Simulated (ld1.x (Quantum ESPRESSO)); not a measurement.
**Building the TM potential for Yb (PBE, scalar-relativistic).**

Yb (Z = 70), norm-conserving Troullier–Martins (Kleinman–Bylander form), made with ld1.x (Quantum ESPRESSO) 7.5 (PBE, scalar-relativistic). Core [Kr] 4d10, reference 4f14 5s2 5p6 5d0 6s2 6p0. Waves: 5s (bound): rc 1.80 bohr; 5p (bound): rc 2.05 bohr; 5d (bound, empty): rc 2.70 bohr; 4f (bound): rc 0.60 bohr. Local part: all-electron potential smoothed inside 0.85 bohr (lloc = -2). Core correction: Bessel-smoothed model core, default radius (core density twice the valence density).

Occupied shells without a wave of their own: 6s. They enter only through the test configuration that unscreens the potential, and ld1.x also counts them in the model core charge.

All-electron outer shells of the reference configuration (PBE, scalar-relativistic, ld1.x):

```json
{"shell": "4p", "level (eV)": "-338.25", "outermost node (bohr)": "0.26", "outermost maximum (bohr)": "0.48"}
{"shell": "4d", "level (eV)": "-177.93", "outermost node (bohr)": "0.24", "outermost maximum (bohr)": "0.49"}
{"shell": "5s", "level (eV)": "-54.92", "outermost node (bohr)": "0.58", "outermost maximum (bohr)": "1.07"}
{"shell": "5p", "level (eV)": "-27.42", "outermost node (bohr)": "0.62", "outermost maximum (bohr)": "1.24"}
{"shell": "6s", "level (eV)": "-3.92", "outermost node (bohr)": "1.47", "outermost maximum (bohr)": "3.28"}
{"shell": "4f", "level (eV)": "-3.01", "outermost node (bohr)": "–", "outermost maximum (bohr)": "0.49"}
{"shell": "6p", "level (eV)": "-1.11", "outermost node (bohr)": "1.81", "outermost maximum (bohr)": "4.66"}
{"shell": "5d", "level (eV)": "-0.67", "outermost node (bohr)": "0.70", "outermost maximum (bohr)": "2.12"}
```

(1) Does the generator finish with these settings?

Answers

(1) No. ld1.x (Quantum ESPRESSO) 7.5 stopped with "run_pseudo: Errors in PS-KS equation": the pseudo-atom solver did not find the valence states with the expected number of nodes, which is the usual sign of a ghost state. Before that it printed "Warning: n=2, l=0 expected 1 nodes, found 2".

The calculation behind this lasted 1.2 s of wall time on one thread (processor not recorded).
